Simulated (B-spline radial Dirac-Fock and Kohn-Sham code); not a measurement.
Radiative decay of the 1s hole in Bh³⁺

System: the Bh³⁺ ion, configuration 1s2 2s2 2p6 3s2 3p6 3d10 4s2 4p6 4d10 4f14 5s2 5p6 5d10 5f14 6s2 6p6 6d4 (predicted ground configuration).

Model: independent-particle radiative and Coulomb Auger rates from relativistic LDA hole-state orbitals, with Dirac-Fock energies. Program: a radial atomic solver.

```csv
line,multipole,energy (eV),width (meV),share (%)
K-L1,M1,135058.3,627,0.381
Kα2 (K-L2),E1,136103.5,51100,31.1
Kα1 (K-L3),E1,144386.1,75000,45.6
K-M1,M1,159828.3,203,0.123
Kβ3 (K-M2),E1,160312.3,8690,5.28
Kβ1 (K-M3),E1,162307.8,18000,10.9
Kβ5'' (K-M4),E2,163042.8,427,0.260
Kβ5' (K-M5),E2,163399.7,438,0.266
K-N1,M1,166298.8,62.5,0.0380
Kβ2'' (K-N2),E1,166528.8,2250,1.36
Kβ2' (K-N3),E1,167090.8,5020,3.05
K-N4,E2,167446.5,140,0.0850
K-N5,E2,167541.7,145,0.0880
K-O2,E1,168305.1,618,0.375
K-O3,E1,168456.9,1380,0.838
K-O4,E2,168604.4,35.6,0.0216
K-O5,E2,168626.8,36.4,0.0221
K-P2,E1,168770.1,123,0.0747
K-P3,E1,168799.3,245,0.149
```

The listed lines hold 100.0 % of the radiative rate. The radiative width is 165 eV in the length form and 169 eV in the velocity form; the two differ because the transition energies are not eigenvalue differences of the potential that gave the orbitals. Kα2/Kα1 is 0.682 and Kβ/Kα is 0.300.

Values without a named source are computed, but for edge energies of neutral atoms, which are taken from tables.
